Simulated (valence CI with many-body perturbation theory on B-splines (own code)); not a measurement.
**Db64+: magnetic and hyperfine properties of the levels**

Level of theory: configuration interaction combined with many-body perturbation theory (CI+MBPT): five valence electrons over a frozen Dirac-Fock core [Kr], radial functions for each j: 7 s, 7 p, 8 d, 6 f, 4 g, 1 h, with the one-electron correlation potential Σ1 (screened to all orders), the two-electron term Σ2, the three-electron term Σ3, Breit, model QED; selected single and double excitations, second order for the rest, scaled by the run's own slope (own B-spline code, finite nucleus).

The last digits are not significant, and no measured levels were compared; by estimate large intervals hold to a few tenths of a per cent, small ones and those within an open d or f shell to about a per cent. Excitations out of the core, of the other parity, are not computed and may begin above about 229 eV (a cautious bound); beyond it only levels of the ground parity were kept, without lifetimes.

A/g_I is the dipole constant over the nuclear g factor μ/I (μ in nuclear magnetons, uniformly magnetised nucleus), B/Q the quadrupole constant per barn. Both hold the static response of the core; the bare values leave it out. Large factors of s and p1/2 electrons are usually good to 5 to 10 %; those of open d and f shells near neutrality can be off by tens of per cent, and small factors of p3/2, d and f electrons come from cancelling terms and can be off by a factor of two or in sign, in half-filled shells by more. B is blank for J = 1/2, where it vanishes, and for nearly pure S terms. Energies count from the lowest level.

Levels are named by their leading jj configuration (3d3/2^4 stands for four electrons in 3d with j = 3/2), which in mixed levels can hold well under half, so a name can repeat and another be missing. Letters in brackets count levels of one name in rising energy.

| Level | E (eV) | g | A/g_I (MHz) | A/g_I bare | B/Q (MHz/b) | B/Q bare |
| --- | --- | --- | --- | --- | --- | --- |
| (4d3/2^4 4d5/2) J=5/2 | 0.00 | 1.218 | 38300 | 40600 | 87600 | 83800 |
| (4d3/2^3 4d5/2^2) J=5/2 [a] | 104.51 | 1.312 | 19100 | 22200 | 25600 | 24200 |
| (4d3/2^3 4d5/2^2) J=7/2 [a] | 111.59 | 1.169 | 43100 | 44800 | 103000 | 99000 |
| (4d3/2^3 4d5/2^2) J=3/2 [a] | 112.84 | 1.104 | 60400 | 61800 | 77900 | 75200 |
| (4d3/2^3 4d5/2^2) J=11/2 | 112.96 | 1.087 | 60000 | 61000 | -18500 | -19000 |
| (4d3/2^3 4d5/2^2) J=9/2 | 116.36 | 1.125 | 52400 | 53800 | 98100 | 94500 |
| (4d3/2^3 4d5/2^2) J=5/2 [b] | 118.95 | 1.117 | 54400 | 55800 | -10600 | -10000 |
| (4d3/2^3 4d5/2^2) J=7/2 [b] | 121.37 | 1.052 | 67000 | 67800 | -116000 | -112000 |
| (4d3/2^3 4d5/2^2) J=1/2 | 122.22 | 1.684 | -40500 | -33900 |  |  |
| (4d3/2^3 4d5/2^2) J=3/2 [b] | 133.77 | 0.812 | 109000 | 108000 | -112000 | -108000 |
| (4d3/2^2 4d5/2^3) J=5/2 [a] | 215.15 | 1.346 | 9050 | 12200 | 2580 | 2520 |
| (4d3/2^2 4d5/2^3) J=7/2 [a] | 221.16 | 1.207 | 36300 | 38400 | -1410 | -1370 |
| (4d3/2^2 4d5/2^3) J=11/2 | 221.87 | 1.093 | 57700 | 58800 | 635 | 651 |
| (4d3/2^2 4d5/2^3) J=9/2 [a] | 222.88 | 1.141 | 48800 | 50300 | -4080 | -3960 |
| (4d3/2^2 4d5/2^3) J=13/2 | 225.56 | 1.066 | 63000 | 63800 | -7.48 | 27.7 |
| (4d3/2^2 4d5/2^3) J=1/2 [a] | 225.75 | 0.399 | 189000 | 185000 |  |  |
| (4d3/2^2 4d5/2^3) J=3/2 [a] | 226.96 | 1.154 | 47000 | 48600 | -22.8 | -85.9 |
| (4d3/2^2 4d5/2^3) J=5/2 [b] | 227.39 | 1.018 | 71900 | 72300 | -4140 | -3940 |
| (4d3/2^2 4d5/2^3) J=9/2 [b] | 231.20 | 1.100 | 56600 | 57800 | 872 | 849 |
| (4d3/2^2 4d5/2^3) J=7/2 [b] | 232.56 | 0.981 | 79000 | 79200 | -2450 | -2360 |
| (4d3/2^2 4d5/2^3) J=3/2 [b] | 233.49 | 0.866 | 100000 | 99400 | 4800 | 4740 |
| (4d3/2^2 4d5/2^3) J=5/2 [c] | 233.58 | 1.051 | 65600 | 66400 | 3070 | 2880 |
| (4d3/2^2 4d5/2^3) J=1/2 [b] | 237.69 | 1.731 | -60400 | -53900 |  |  |
| (4d3/2^2 4d5/2^3) J=7/2 [c] | 238.18 | 1.025 | 70900 | 71400 | 2110 | 2010 |
| (4d3/2^2 4d5/2^3) J=9/2 [c] | 243.65 | 1.101 | 56300 | 57500 | 11600 | 11300 |
| (4d3/2^2 4d5/2^3) J=3/2 [c] | 252.49 | 1.176 | 42600 | 44400 | -10200 | -9880 |
| (4d3/2^2 4d5/2^3) J=5/2 [d] | 255.79 | 1.174 | 42700 | 44500 | 8860 | 8610 |
| (4d3/2 4d5/2^4) J=5/2 [a] | 333.42 | 1.269 | 21700 | 24200 | -29300 | -27800 |
| (4d3/2 4d5/2^4) J=7/2 [a] | 339.77 | 1.177 | 42400 | 44200 | -108000 | -104000 |
| (4d3/2 4d5/2^4) J=11/2 | 341.19 | 1.075 | 60600 | 61500 | 18200 | 18700 |
| (4d3/2 4d5/2^4) J=3/2 [a] | 341.30 | 1.038 | 63700 | 64100 | -79400 | -76600 |
| (4d3/2 4d5/2^4) J=9/2 | 345.00 | 1.117 | 52800 | 54100 | -106000 | -103000 |
| (4d3/2 4d5/2^4) J=5/2 [b] | 347.81 | 1.108 | 54300 | 55500 | 15900 | 15200 |
| (4d3/2 4d5/2^4) J=7/2 [b] | 349.96 | 1.029 | 68600 | 69100 | 123000 | 119000 |
| (4d3/2 4d5/2^4) J=1/2 | 352.92 | 1.482 | -31400 | -27700 |  |  |
| (4d3/2 4d5/2^4) J=3/2 [b] | 363.94 | 0.840 | 108000 | 107000 | 119000 | 115000 |
| (4d5/2^5) J=5/2 | 457.03 | 1.170 | 40500 | 42100 | -99300 | -95200 |

Timing: the calculation behind this took 3.6 min of wall time on one thread of Intel Xeon at 2.3 GHz. The host was shared with other jobs, which can slow a run.
